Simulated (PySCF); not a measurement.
IPb (SMILES [I][Pb]), doublet, at a GFN2-xTB geometry (such geometries of metal compounds can be far from the true shape) (the spin is typed, not shown lowest) (core potentials on I, Pb).

The PySCF input:
```python
from pyscf import gto, scf, dft

mol = gto.M(
    atom='''
Pb   -0.00000000   -0.00000000   -1.09402383
I     0.00000000    0.00000000    1.69264065
''',
    basis='def2-sv(p)',
    ecp={'I': 'def2-sv(p)', 'Pb': 'def2-sv(p)'},
    spin=1,
    verbose=4,
)

mf = dft.UKS(mol)
mf.xc = 'b3lyp'
mf.kernel()
mf.analyze()
```

Task: Predict the total energy from B3LYP/def2-SV(P) (PySCF).

Result: -490.7757 Eh

Task: Estimate the number of basis functions that B3LYP/def2-SV(P) returns for this input.

Result: 52

Task: What <S^2> does B3LYP/def2-SV(P) give?

Result: 0.752

Task: Give the nuclear repulsion energy at the level B3LYP/def2-SV(P).

Result: 104.4430 Eh

Task: What dipole moment does B3LYP/def2-SV(P) give?

Result: 2.96 D

These values belong to the state on which the SCF converged, which isn't shown to be the lowest.
